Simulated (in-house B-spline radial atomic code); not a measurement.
Settings and results of a run for the mendelevium ion Md⁴⁺. Level of theory: Dirac-Kohn-Sham B97-1, spherical fractional occupations, Fermi nucleus of rms radius 5.89206 fm; calculated with a B-spline radial code for spherical atoms.

Command:
```bash
python run_scf.py task.json out
```
Settings (nuclear radius in fm, mass in u):
```
Z                101
configuration    [Rn] 5f11
hamiltonian      dirac
method           b97_1
spin_polarised   False
nucleus          fermi
rms_radius       5.89206
atomic_mass      258.09843
speed_of_light   137.035999084
```

Output (hartree, bohr):
```
 radial grid: 73 intervals, B-splines of order 8, outer radius 40.8511 bohr

 iter        energy (Eh)    residual
    1      -35779.798217    2.39e+00
    2      -35792.208260    7.55e-01
    3      -35804.421187    1.69e-01
    4      -35804.941791    5.21e-02
    5      -35804.995812    2.99e-02
    6      -35805.004148    1.81e-03
    7      -35805.004164    5.08e-04
    8      -35805.004169    2.50e-04
    9      -35805.004171    5.39e-06
   10      -35805.004171    5.61e-07

 total energy                    -35805.00417
 kinetic                           46407.1582
 electron-nucleus                 -94651.7051
 Hartree                           13006.9474
 exact exchange                     -115.7593
 exchange-correlation               -451.6453

 first-order corrections (not in the total)
   Gaunt                            59.4668
   retardation                      -6.1890
   frequency dependence             -1.5682
   self-energy                      51.6368
   Uehling                         -15.0529
   Wichmann-Kroll                    0.8816
   recoil                            0.0409

 orbital      occ     eigenvalue          <r>       <r^2>       <1/r>       <r^4>     <1/r^3>       r_max    small
 1s1/2      2.000     -5365.2075    0.0118139 0.000198985     146.372 1.17359e-07           -    0.006779  1.59e-01
 2s1/2      2.000     -1042.6007    0.0486557   0.0028817     37.8873 1.51053e-05           -     0.04183  3.82e-02
 2p1/2      2.000     -1009.8689    0.0387856  0.00193569     37.9634 8.33865e-06           -     0.02892  3.85e-02
 2p3/2      4.000      -783.5724    0.0503149  0.00308952      25.411 1.88252e-05       49855      0.0391  3.11e-02
 3s1/2      2.000      -272.8038     0.127352   0.0187397     13.6091 0.000536547           -      0.1188  1.33e-02
 3p1/2      2.000      -257.5222      0.11886   0.0166371     13.5418 0.000445572           -      0.1092  1.33e-02
 3p3/2      4.000      -204.0282     0.139445    0.022644     10.2067 0.000803648     12897.2      0.1292  1.11e-02
 3d3/2      4.000      -180.1093      0.11959   0.0167922     10.1075 0.000496538     2315.55     0.09856  1.10e-02
 3d5/2      6.000      -169.9238     0.125484   0.0183607     9.50719 0.000583285     1677.59      0.1037  1.05e-02
 4s1/2      2.000       -74.7605     0.274554   0.0852881     5.83605   0.0104061           -      0.2634  5.00e-03
 4p1/2      2.000       -67.6059     0.271266   0.0839594     5.73333   0.0103184           -      0.2583  4.90e-03
 4p3/2      4.000       -52.9771     0.310173    0.109319     4.59628   0.0173324     3589.37      0.2958  4.07e-03
 4d3/2      4.000       -41.7071     0.303557    0.106147     4.42412   0.0172242     617.584      0.2824  3.85e-03
 4d5/2      6.000       -39.1217     0.314661    0.113816     4.21183   0.0197242     433.758      0.2927  3.66e-03
 5s1/2      2.000       -18.7591     0.557007    0.347113     2.65176    0.168163           -      0.5345  1.74e-03
 5p1/2      2.000       -15.7595     0.572801    0.368737     2.54179    0.192978           -      0.5446  1.64e-03
 5p3/2      4.000       -11.9257     0.653704    0.479824     2.10694    0.327385     928.899      0.6186  1.33e-03
 4f5/2      6.000       -24.2685     0.296855     0.10232     3.97519   0.0180801     112.938      0.2436  3.32e-03
 4f7/2      8.000       -23.5474     0.302136    0.105838     3.89571   0.0192723     104.275       0.248  3.24e-03
 5d3/2      4.000        -7.5156     0.711962    0.575565     1.88987    0.495547     137.894      0.6531  1.11e-03
 5d5/2      6.000        -6.9441     0.739298    0.620516     1.80415    0.577114     94.8734      0.6762  1.04e-03
 6s1/2      2.000        -4.0565      1.20519     1.62029     1.12409     3.73342           -       1.111  4.43e-04
 6p1/2      2.000        -3.1013      1.31718     1.94351     1.01594     5.49214           -       1.193  3.69e-04
 6p3/2      4.000        -2.4280      1.54437     2.66825    0.836906     10.3494       152.8        1.39  2.68e-04
 5f5/2      4.714        -2.0178     0.986214     1.15841     1.33354     2.51875     14.4181       0.788  6.03e-04
 5f7/2      6.286        -1.9294      1.01255     1.22314     1.29764     2.82918     12.9526      0.8039  5.75e-04

 Slater integrals (Eh)
   F0(6p1/2,6p1/2)               0.682575
   F0(6p1/2,6p3/2)               0.624433
   G2(6p1/2,6p3/2)               0.312678
   F0(6p1/2,5f5/2)               0.760469
   G2(6p1/2,5f5/2)               0.238318
   F0(6p1/2,5f7/2)               0.754429
   G4(6p1/2,5f7/2)               0.180927
   F0(6p3/2,6p3/2)               0.582460
   F2(6p3/2,6p3/2)               0.320327
   F0(6p3/2,5f5/2)               0.675560
   F2(6p3/2,5f5/2)               0.279503
   G2(6p3/2,5f5/2)               0.156359
   G4(6p3/2,5f5/2)               0.119761
   F0(6p3/2,5f7/2)               0.671431
   F2(6p3/2,5f7/2)               0.283030
   G2(6p3/2,5f7/2)               0.164661
   G4(6p3/2,5f7/2)               0.125091
   F0(5f5/2,5f5/2)               0.920065
   F2(5f5/2,5f5/2)               0.460750
   F4(5f5/2,5f5/2)               0.302598
   F0(5f5/2,5f7/2)               0.908089
   F2(5f5/2,5f7/2)               0.454311
   F4(5f5/2,5f7/2)               0.298134
   G2(5f5/2,5f7/2)               0.453488
   (list cut)
```

Run time, properties included: 2.2 s on 1 thread of Intel(R) Xeon(R) 6975P-C, with other jobs on the host.

For the Dirac Hamiltonian the kinetic term is c α·p + (β - 1)c².

Caution: exact exchange at fractional occupations of open shells leaves self-interaction of up to several eV.
